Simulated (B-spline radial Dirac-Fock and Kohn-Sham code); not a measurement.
The computed values come from a radial atomic solver: Dirac-Fock (average of configuration) total-energy differences with a finite nucleus, the Breit interaction including its frequency dependence, and self-energy and vacuum-polarisation corrections. Correlation and solid-state effects are left out.

Q: An atom or ion in its tabulated ground configuration has these computed binding energies (the last is its least bound level). Which is it?

```
level  binding energy (eV)
    K             169256.6
   L1              40150.5
   L2              39212.4
   L3              31618.8
   M1              15733.7
   M2              15352.0
   M3              13304.1
```

A: Db⁸⁷⁺: Z = 105 with 18 electrons, [Ne] 3s2 3p6. The hydrogen-like estimate √(E/Ry) = 111.5 for the K level lies 6.5 above Z (screening lowers it, relativity raises it); the outermost level, at 13304.1 eV, fixes the charge.
